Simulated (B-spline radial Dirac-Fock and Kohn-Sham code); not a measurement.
# How the levels of uranium move as electrons are removed

Calculated with a radial B-spline solver, using Dirac-Fock ΔSCF + Breit + QED. Each ion is free and in its tabulated ground configuration. Correlation and solid-state effects are left out.

Reference: U, [Rn] 5f3 6d1 7s2, with M1 (3s) 5563.2 eV, M2 (3p1/2) 5194.9 eV, N7 (4f7/2) 386.3 eV, O4 (5d3/2) 112.1 eV, P2 (6p1/2) 34.01 eV, Kα1 (K-L3) 98425.3 eV, Kβ1 (K-M3) 111282.0 eV, Lα1 (L3-M5) 13612.8 eV. Shifts from it, in eV (a dash: the subshell is empty, belongs to an open shell averaged over j, or its hole state is left out as unreliable):

```
ion           configuration  M1 (3s)  M2 (3p1/2)  N7 (4f7/2)  O4 (5d3/2)  P2 (6p1/2)    Kα1    Kβ1    Lα1
 U⁺            [Rn] 5f3 7s2     +8.4        +8.4        +8.4        +8.3        +7.9  -0.06  -0.03  +0.04
U²⁺                [Rn] 5f4     +8.7        +8.7        +8.8        +9.5       +10.9  +0.38  +0.80  +0.37
U³⁺                [Rn] 5f3    +24.4       +24.4       +24.4       +24.2       +23.3  +0.02  +0.10  +0.08
U⁴⁺                [Rn] 5f2        ?           ?           ?           ?           ?      ?      ?      ?
U⁵⁺                [Rn] 5f1    +61.4       +61.3       +60.8       +57.8       +51.2  -0.89  -1.61  -0.64
U⁶⁺  [Xe] 4f14 5d10 6s2 6p6    +82.1       +82.0       +81.1       +76.2       +66.4  -1.42  -2.59  -1.05
U⁷⁺  [Xe] 4f14 5d10 6s2 6p5    +99.1       +99.0       +97.9       +92.2           –  -1.12  -2.09  -0.88
```

Problem. Give the missing shifts for U⁴⁺.

Solution. M1 (3s) +42.1, M2 (3p1/2) +42.1, N7 (4f7/2) +41.8, O4 (5d3/2) +40.4, P2 (6p1/2) +36.8, Kα1 -0.41, Kβ1 -0.71, Lα1 -0.26 (eV).

Over this range M1 (3s) moves by +99.1 eV and Kα1 by -1.1 eV: a line is a difference of two levels that shift in the same direction.
